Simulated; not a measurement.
Computed with an electronic-structure code on PBE0-D4/def2-TZVP structures; ΔE is electronic, products minus reactants. CCSD(T)/CBS adds triple-zeta CCSD(T) − MP2 to the extrapolated MP2 energy (def2 sets, frozen cores). Functionals use def2-TZVPP. B3LYP here is the variant with VWN-RPA as its local correlation; programs differ in this. For Ti outer-core shells are correlated without core-valence functions, which leaves a few kJ/mol of doubt a bond. Scalar relativity is left out up to krypton. One conformer a species, not always the lowest.

Reaction (formal exchange of groups at a Ti–O bond): `[OH][Ti]([OH])([OH])[Cl]` + `NC(N)=CO` → `[NH2][Ti]([OH])([OH])[Cl]` + `N/C(O)=C\O`

| level | ΔE (kJ/mol) | difference from CCSD(T)/CBS |
| --- | --- | --- |
| PBE-D4 | 55.2 | -0.2 |
| r2SCAN-D4 | 58.6 | 3.2 |
| PBE0-D4 | 56.9 | 1.5 |
| B3LYP-D4 | 58.6 | 3.2 |
| ωB97X-V | 59.0 | 3.6 |
| ωB97M-V | 57.6 | 2.2 |
| B2PLYP | 58.9 | 3.5 |
| PBE | 55.6 | 0.2 |
| r2SCAN | 58.7 | 3.3 |
| PBE0 | 57.2 | 1.8 |
| B3LYP | 59.2 | 3.8 |
| HF/def2-TZVPP | 64.1 | 8.7 |
| MP2/def2-TZVPP | 58.6 | 3.2 |
| SCS-MP2/def2-TZVPP | 58.1 | 2.7 |
| CCSD/def2-TZVPP | 56.8 | 1.4 |
| CCSD(T)/def2-TZVPP | 54.4 | -1.0 |
| HF/def2-QZVPP | 65.3 | 9.9 |
| MP2/def2-QZVPP | 59.6 | 4.2 |
| SCS-MP2/def2-QZVPP | 59.1 | 3.7 |
| HF/CBS(def2) | 65.4 | 10.0 |
| MP2/CBS(def2) | 59.6 | 4.2 |
| CCSD/CBS(def2) | 57.8 | 2.4 |
| CCSD(T)/CBS | 55.4 | 0 |

Largest T1 diagnostic among the species: 0.024, so the coupled-cluster value is less sure than usual.

In def2-TZVPP, CCSD(T) changes the Hartree–Fock value by −9.7 kJ/mol (the triples alone add −2.4 kJ/mol) and MP2 changes it by −5.5 kJ/mol.

CCSD(T)/CBS has its own doubt, a few kJ/mol and more with outer-core shells, so smaller differences from it don't rank the levels.

Wall-clock times of runs on species here (8 to 11 atoms): PBE-D4/def2-TZVPP single point (4 runs), 1.6 to 4.8 s each on 2 to 4 threads; PBE0-D4/def2-TZVP vibrational analysis (3 runs), 73 s to 2.4 min each on 2 to 4 threads, plus one NVIDIA H100 GPU for one of the runs. They ran on various AMD EPYC and Arm Neoverse processors. The hosts and some GPUs were shared, so the times are rough. The program was a development build.
